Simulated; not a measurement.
Gas-phase electronic energies from the program, PBE0-D4/def2-TZVP geometries. CCSD(T)/CBS adds triple-zeta CCSD(T) − MP2 to the extrapolated MP2 energy (def2 sets, frozen cores). This one scheme is used for every species. DFT in def2-TZVPP. B3LYP here is the variant with VWN-RPA as its local correlation; programs differ in this. Each species was taken in one conformer, which may not be the lowest.

Consider the cleavage of the Si–Al bond: `C[SiH](C)[AlH][Cl]` + `CNC` → `CN(C)[SiH](C)C` + `[AlH2][Cl]`.

| level | ΔE (kJ/mol) | difference from CCSD(T)/CBS |
| --- | --- | --- |
| PBE-D4 | -33.2 | 19.5 |
| r2SCAN-D4 | -47.7 | 5.0 |
| PBE0-D4 | -38.6 | 14.1 |
| B3LYP-D4 | -52.6 | 0.1 |
| ωB97X-V | -51.8 | 0.9 |
| ωB97M-V | -59.1 | -6.4 |
| B2PLYP | -51.3 | 1.4 |
| PBE | -26.8 | 25.9 |
| r2SCAN | -45.6 | 7.1 |
| PBE0 | -33.3 | 19.4 |
| B3LYP | -43.1 | 9.6 |
| HF/def2-TZVPP | -55.6 | -2.9 |
| MP2/def2-TZVPP | -62.4 | -9.7 |
| SCS-MP2/def2-TZVPP | -60.6 | -7.9 |
| CCSD/def2-TZVPP | -53.2 | -0.5 |
| CCSD(T)/def2-TZVPP | -52.9 | -0.2 |
| HF/def2-QZVPP | -57.0 | -4.3 |
| MP2/def2-QZVPP | -62.8 | -10.1 |
| SCS-MP2/def2-QZVPP | -60.9 | -8.2 |
| HF/CBS(def2) | -57.2 | -4.5 |
| MP2/CBS(def2) | -62.2 | -9.5 |
| CCSD/CBS(def2) | -53.0 | -0.3 |
| CCSD(T)/CBS | -52.7 | 0 |

Largest T1 diagnostic among the species: 0.010.

From PBE to PBE0 (25 % exact exchange), in def2-TZVPP and without D4, ΔE moves by −6.4 kJ/mol. The D4 term adds −9.5 kJ/mol with B3LYP and −5.4 kJ/mol with PBE0; it sums over pairs of atoms, weighted by their polarisabilities, and B3LYP, whose exchange is more repulsive, gets the larger term.

CCSD(T)/CBS has its own doubt, a few kJ/mol and more with outer-core shells, so smaller differences from it don't rank the levels.

Wall times of runs on species here (4 to 19 atoms): PBE-D4/def2-TZVPP single point (4 runs), 0.5 to 8 s each on 2 to 4 threads, plus one NVIDIA H100 GPU for one of the runs; PBE0-D4/def2-TZVP vibrational analysis (2 runs), 2.9 to 67 s each on 2 to 4 threads. They ran on AMD EPYC 7R13 or Arm Neoverse V1 (where recorded). Some hosts and some GPUs were shared, so the times are rough. The program was a development build.
